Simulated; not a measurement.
Calculated with an electronic-structure code (gas phase, PBE0-D4/def2-TZVP geometries, no zero-point term in ΔE). CBS: MP2 limit from def2 TZ/QZ plus the TZ coupled-cluster correction, frozen cores. This one scheme is used for every species. Functionals use def2-TZVPP. B3LYP here is the variant with VWN-RPA as its local correlation; programs differ in this. HSE06 is defined as in plane-wave codes. One conformer a species, not always the lowest. Close contacts that the SMILES don't draw, and that count in the energies: Al···F 2.01 Å in `CB(F)[NH][AlH2]`.

`CB(N)F` + `[NH2][AlH2]` → `CB(F)[NH][AlH2]` + NH₃  (ligand exchange at a B–N bond)

| level | ΔE (kcal/mol) | difference from CCSD(T)/CBS |
| --- | --- | --- |
| LDA (SPW92) | 2.0 | 1.3 |
| PBE-D4 | 2.4 | 1.7 |
| revPBE-D4 | 2.4 | 1.7 |
| BLYP-D4 | 3.7 | 3.0 |
| r2SCAN-D4 | 1.3 | 0.6 |
| PBE0-D4 | 2.0 | 1.3 |
| B3LYP-D4 | 3.2 | 2.5 |
| r2SCANh-D4 | 1.4 | 0.7 |
| r2SCAN0-D4 | 1.4 | 0.7 |
| HSE06-D4 | 2.1 | 1.4 |
| BHLYP-D4 | 2.8 | 2.1 |
| CAM-B3LYP-D4 | 3.1 | 2.4 |
| ωB97X-V | 1.8 | 1.1 |
| ωB97M-V | 1.5 | 0.8 |
| B2PLYP | 3.1 | 2.4 |
| PBE-QIDH | 1.6 | 0.9 |
| revPBE | 3.8 | 3.1 |
| BLYP | 5.1 | 4.4 |
| r2SCAN | 1.6 | 0.9 |
| PBE0 | 2.7 | 2.0 |
| B3LYP | 4.4 | 3.7 |
| r2SCANh | 1.6 | 0.9 |
| r2SCAN0 | 1.7 | 1.0 |
| HSE06 | 2.7 | 2.0 |
| BHLYP | 4.0 | 3.3 |
| CAM-B3LYP | 3.8 | 3.1 |
| LC-ωPBE | 2.2 | 1.5 |
| RPA@PBE/def2-TZVPP | 0.7 | 0.0 |
| HF/def2-SVP | 4.0 | 3.3 |
| MP2/def2-SVP | 0.7 | 0.0 |
| CCSD(T)/def2-SVP | 0.8 | 0.1 |
| HF/def2-TZVPP | 5.1 | 4.4 |
| MP2/def2-TZVPP | 1.1 | 0.4 |
| SCS-MP2/def2-TZVPP | 1.7 | 1.0 |
| CCSD/def2-TZVPP | 1.9 | 1.2 |
| CCSD(T)/def2-TZVPP | 1.2 | 0.5 |
| MP2/def2-QZVPP | 0.8 | 0.1 |
| SCS-MP2/def2-QZVPP | 1.3 | 0.6 |
| HF/CBS(def2) | 4.7 | 4.0 |
| CCSD/CBS(def2) | 1.4 | 0.7 |
| CCSD(T)/CBS | 0.7 | 0 |

Largest T1 diagnostic among the species: 0.012.

The D4 term adds −1.2 kcal/mol with B3LYP and −0.7 kcal/mol with PBE0; it sums over pairs of atoms, weighted by their polarisabilities, and B3LYP, whose exchange is more repulsive, gets the larger term. From BLYP to BHLYP (50 % exact exchange), in def2-TZVPP and without D4, ΔE moves by −1.2 kcal/mol. Leaving LDA and LC-ωPBE aside and taking each functional with its dispersion term where it has one, the values spread over 2.4 kcal/mol, from r2SCAN-D4 to BLYP-D4. LDA lies −1.2 kcal/mol from PBE without D4.

CCSD(T)/CBS has its own doubt, a few kJ/mol and more with outer-core shells, so smaller differences from it don't rank the levels.

Wall times of runs on species here (4 to 11 atoms): BLYP-D4/def2-TZVPP single point (4 runs), 0.46 to 2.1 s each; LC-wPBE/def2-TZVPP single point (3 runs), 0.75 to 2 s each; r2SCANh-D4/def2-TZVPP single point (4 runs), 1.2 to 3.6 s each; r2SCAN-D4/def2-TZVPP single point (4 runs), 1.4 to 3.9 s each; wB97M-V/def2-TZVPP single point (4 runs), 1.9 to 9.5 s each; PBE0-D4/def2-TZVP vibrational analysis (4 runs), 7.5 s to 1.7 min each. They ran on 2 to 4 threads of AMD EPYC 7R13 or Arm Neoverse V2 (where recorded). Some hosts were shared with other jobs. The program was a development build.
